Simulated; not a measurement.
One change: `NBC1BC1` becomes `BrC1BC1`.

PBE0-D4/def2-TZVP geometries, multiplicity 1. Each molecule was computed in one conformer, which needn't be the lowest.

Scalar relativity is left out up to krypton.

```csv
property,`NBC1BC1`
size of the dipole moment (B3LYP/def2-TZVPP) / D,1.55
HOMO–LUMO gap (PBE0/def2-TZVPP) / eV,5.97
HOMO energy (ωB97M-V/def2-TZVPP) / eV,-9.40
LUMO energy (PBE/def2-TZVPP) / eV,-2.18
LUMO energy (PBE0/def2-TZVPP) / eV,-1.17
HOMO energy (PBE/def2-TZVPP) / eV,-5.89
```

(1) Give the same properties after the change, and the shifts. (Best estimate.)

Results:

(1) The program gave:
```json
{"property": "size of the dipole moment (B3LYP/def2-TZVPP) / D", "`BrC1BC1`": "1.79", "shift": "0.24"}
{"property": "HOMO–LUMO gap (PBE0/def2-TZVPP) / eV", "`BrC1BC1`": "5.32", "shift": "-0.65"}
{"property": "HOMO energy (ωB97M-V/def2-TZVPP) / eV", "`BrC1BC1`": "-9.47", "shift": "-0.07"}
{"property": "LUMO energy (PBE/def2-TZVPP) / eV", "`BrC1BC1`": "-2.93", "shift": "-0.75"}
{"property": "LUMO energy (PBE0/def2-TZVPP) / eV", "`BrC1BC1`": "-1.94", "shift": "-0.77"}
{"property": "HOMO energy (PBE/def2-TZVPP) / eV", "`BrC1BC1`": "-6.04", "shift": "-0.15"}
```

With PBE0 the HOMO falls by 0.12 eV and the LUMO falls by 0.77 eV, so the gap narrows by about 0.65 eV. PBE moves the HOMO by -0.15 eV and ωB97M-V by -0.07 eV. Dipoles are sizes alone; their direction can turn.

B3LYP here is the variant with VWN-RPA as its local correlation; programs differ in this.

Spin–orbit coupling is left out; it splits and shifts lone-pair levels of the heavy atoms by tenths of an eV.

Positive LUMOs are unbound, so they and the gaps depend on the basis.

Wall times of runs on species here (8 to 12 atoms): PBE0-D4/def2-TZVPP single point (2 runs), 1.9 to 3.2 s each on 2 to 4 threads; wB97M-V/def2-TZVPP single point (2 runs), 8 to 14 s each on 2 to 4 threads; B97M-V/def2-TZVPP single point, 11 s on 2 threads; PBE0-D4/def2-TZVP relaxation (2 runs), 23 to 47 s each on 2 to 4 threads; PBE0-D4/def2-TZVP vibrational analysis, 2.2 min on 2 threads. The processor was Arm Neoverse V2. The hosts were shared, and the program was a development build.
